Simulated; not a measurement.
Values are calculated unless marked as measured or tabulated.
Pu XXIV, configuration [Xe] 4f14 5d3.

Level of theory: Dirac Kohn-Sham, PBE, spin-unpolarised, spherical densities, point nucleus; open shells are shared between the two j in proportion to 2j + 1 (a radial shooting solver on a logarithmic mesh with Libxc functionals).

Energy parts (hartree):
part                       energy
total                 -29497.1811
kinetic                36703.6186
electron-nucleus      -75207.0601
Hartree                 9482.9926
exchange-correlation    -476.7322

Orbitals (lengths in bohr, moments of r in powers of bohr; <r^-3> diverges for s and p1/2; r(max) is where P^2 peaks):
orbital  occ.  eigenvalue (hartree)       <r^4>    r(max)      <r>  <r^-3>
1s1/2       2             -4507.733   1.739e-07  0.007793  0.01320       -
2s1/2       2             -865.2834  0.00002335   0.04692  0.05462       -
2p1/2       2             -835.3849  0.00001329   0.03330  0.04412       -
2p3/2       4             -678.6221  0.00002604   0.04250  0.05463   38220
3s1/2       2             -234.8439   0.0008282    0.1326   0.1423       -
3p1/2       2             -221.3272   0.0007003    0.1226   0.1335       -
3p3/2       4             -184.9456    0.001142    0.1408   0.1524    9586
3d3/2       4             -163.8716   0.0007176    0.1081   0.1312    1710
3d5/2       6             -156.5793   0.0008242    0.1129   0.1367    1300
4s1/2       2             -75.03762     0.01640    0.2943   0.3078       -
4p1/2       2             -68.91271     0.01658    0.2900   0.3057       -
4p3/2       4             -59.23639     0.02560    0.3248   0.3420    2587
4d3/2       4             -49.57799     0.02616    0.3119   0.3371   436.7
4d5/2       6             -47.79937     0.02940    0.3218   0.3477   323.1
4f5/2       6             -35.10624     0.02859    0.2713   0.3324   81.70
4f7/2       8             -34.62677     0.03017    0.2755   0.3374   76.32
5s1/2       2             -30.85701      0.2416    0.5973   0.6141       -
5p1/2       2             -28.33191      0.2727    0.6102   0.6304       -
5p3/2       4             -25.62184      0.3898    0.6728   0.6910   742.1
5d3/2     1.2             -21.75325      0.5032    0.7046   0.7306   116.9
5d5/2     1.8             -21.27898      0.5491    0.7221   0.7473   87.27

The highest occupied level is 5d5/2 at -579.03 eV. The density falls to 0.001 e/bohr^3 at r = 1.65 bohr. Summed over all electrons, <r^2> = 10.29 bohr^2, which gives a Langevin (diamagnetic) susceptibility term of -8.15 x 10^-6 cm^3/mol. For comparison, the ionisation energy in NIST's Atomic Spectra Database is 605 eV (theoretical). In exact Kohn-Sham theory the highest level is minus the ionisation energy; the functional's error, spin-orbit coupling or QED terms that a run lacks, the filling of open shells and the uncertainty of a tabulated value can all part the two.

Beside tabulated values, note that spin-unpolarised runs miss the spin-polarisation part of the exchange energy of open shells.

Time and hardware: the calculation behind this took 0.22 s of wall time on one thread (processor not recorded).
